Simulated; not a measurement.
W(NEt)Br4 (C₂H₅Br₄NW), 13 atoms. Hardware: 2 threads of AMD EPYC 7R13 on a shared host and a share (18 GiB) of an NVIDIA H100 80GB HBM3.

In the def2 sets W takes a core potential; there is no spin–orbit coupling. Correlated methods freeze 39 core orbitals; core or outer-core shells of W, Br are correlated, in sets that lack core-valence functions.

Question: How many basis functions does each of these runs have, and roughly what does it cost? PBE0-D4/def2-TZVP, charge 1 doublet at the geometry of the charge 0 singlet, energy; r2SCAN-D4/def2-SVP, charge 1 doublet, relaxation, 14 steps; B97M-V/def2-TZVP, charge 0 triplet, energy, from earlier orbitals; PBE-D4/def2-TZVP, charge 0 triplet, energy, from earlier orbitals; r2SCAN-D4/def2-SVP, charge 0 triplet, relaxation, 4 steps; PBE-D4/def2-TZVP, charge 0 unrestricted singlet, energy, from earlier orbitals; PBE-QIDH/def2-TZVP, charge 0 triplet, energy, from earlier orbitals; PBE-D4/def2-TZVP, charge 0 singlet, energy, from earlier orbitals; PBE0-D4/def2-TZVP, charge 0 unrestricted singlet, energy, from earlier orbitals; PBE-D4/def2-TZVP, charge 1 doublet at the geometry of the charge 0 singlet, energy, from earlier orbitals; r2SCAN-D4/def2-TZVP, charge 1 doublet at the geometry of the charge 0 singlet, energy, from earlier orbitals; PBE0-D4/def2-TZVP, charge 0 singlet, energy, from earlier orbitals.

Answer: Other jobs shared the machine, so times can vary by a factor of up to 3.

```csv
run,functions,fitting or Cholesky vectors,wall time,peak host memory (GiB)
"PBE0-D4/def2-TZVP, charge 0 unrestricted singlet, energy, from earlier orbitals",355,2787,13 s,0.97
"PBE-D4/def2-TZVP, charge 0 triplet, energy, from earlier orbitals",355,2563,13 s,0.98
"PBE-D4/def2-TZVP, charge 0 unrestricted singlet, energy, from earlier orbitals",355,2563,14 s,0.97
"PBE-D4/def2-TZVP, charge 0 singlet, energy, from earlier orbitals",355,2563,14 s,0.89
"PBE0-D4/def2-TZVP, charge 0 singlet, energy, from earlier orbitals",355,2787,16 s,0.9
"PBE0-D4/def2-TZVP, charge 1 doublet at the geometry of the charge 0 singlet, energy",355,2787,17 s,1
"PBE-QIDH/def2-TZVP, charge 0 triplet, energy, from earlier orbitals",355,2506,19 s,1.7
"r2SCAN-D4/def2-TZVP, charge 1 doublet at the geometry of the charge 0 singlet, energy, from earlier orbitals",355,2563,21 s,1.1
"PBE-D4/def2-TZVP, charge 1 doublet at the geometry of the charge 0 singlet, energy, from earlier orbitals",355,2563,21 s,0.99
"B97M-V/def2-TZVP, charge 0 triplet, energy, from earlier orbitals",355,2563,23 s,1.3
"r2SCAN-D4/def2-SVP, charge 0 triplet, relaxation, 4 steps",227,2465,37 s,0.93
"r2SCAN-D4/def2-SVP, charge 1 doublet, relaxation, 14 steps",227,2465,61 s,0.92
```
